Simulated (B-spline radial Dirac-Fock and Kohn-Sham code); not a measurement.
Sg⁴⁺ 4d3/2: cross section and angular parameters

System: the Sg⁴⁺ ion, configuration [Rn] 5f14 6d2 (predicted ground configuration); threshold 1374.5 eV (orbital energy of the model). Method: Dirac-Hartree-Slater photoionisation with a Latter tail; cross sections with all multipoles, angular parameters from the dipole term and its interference with E2. Computed with an atomic code on a B-spline grid.

Input of the calculation (task.json; shells as n, l, electrons):

```json
{"items": [{
  "Z": 106,
  "q": 4,
  "cfg": [[1, 0, 2], [2, 0, 2], [2, 1, 6], [3, 0, 2], [3, 1, 6], [3, 2, 10], [4, 0, 2], [4, 1, 6], [4, 2, 10], [4, 3, 14], [5, 0, 2], [5, 1, 6], [5, 2, 10], [5, 3, 14], [6, 0, 2], [6, 1, 6], [6, 2, 2]],
  "A": 269,
  "rrms": 5.9666,
  "do": "xps",
  "hv": [60, 80, 156.0, 176.0, 182.0, 184.0, 221.0, 235.0, 300, 328.0, 400, 422.0, 561.0, 724.0, 770.0, 805.0, 1130.0, 1470.0, 1486.9, 1790.0, 2000, 3840.0, 3920.0, 4000, 5150.0, 7100.0, 7470.0, 8240.0, 12000, 13300.0]
}]}
```

Command: `python xray2_run.py task.json out`

```
hν (eV)  σ (kb)       β       γ      δ
   1470     171  -0.210   0.076  0.012
 1486.9     171  -0.235   0.030  0.083
   1790     148   0.050   0.074  0.206
   2000     131   0.284   0.175  0.130
   3840    45.8   1.087  -0.070  0.016
   3920    44.0   1.102  -0.073  0.017
   4000    42.3   1.116  -0.076  0.019
   5150    24.8   1.259  -0.039  0.041
   7100    11.7   1.375   0.197  0.075
   7470    10.3   1.388   0.253  0.080
   8240    8.06   1.407   0.374  0.091
  12000       ?       ?       ?      ?
  13300    2.20   1.444   1.158  0.141
```

Problem. Give the values at 12000 eV.

Solution. σ = 2.94 kb, β = 1.443, γ = 0.965, δ = 0.130.
